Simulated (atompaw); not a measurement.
# Pseudopotential generation for K (Z = 19): PAW (atompaw), PBE, scalar-relativistic.

atompaw 4.2.0.5 input, output lines left out:

```
K 19
GGA-PBE scalarrelativistic loggrid 1500 logderivrange -3 5 201
4 4 0 0 0 0
4 0 1
4 1 0
0 0 0
c
c
c
v
c
v
v
2
3.00 2.95 2.00 2.70
y
1.05
n
n
y
0.05
y
2.2
n
custom rrkj gramschmidtortho besselshape
bessel
3.00
3.00
1.85
2.15
3.00
2.85
```

**Question.** Does the generator finish with these settings?

**Answer.** No. atompaw 4.2.0.5 stopped with "atompaw: The overlap operator has at least one negative eigenvalue!": the overlap operator built from these waves and projectors is not positive definite.

The atompaw run behind this lasted 2.4 s of wall time on one thread (processor not recorded).
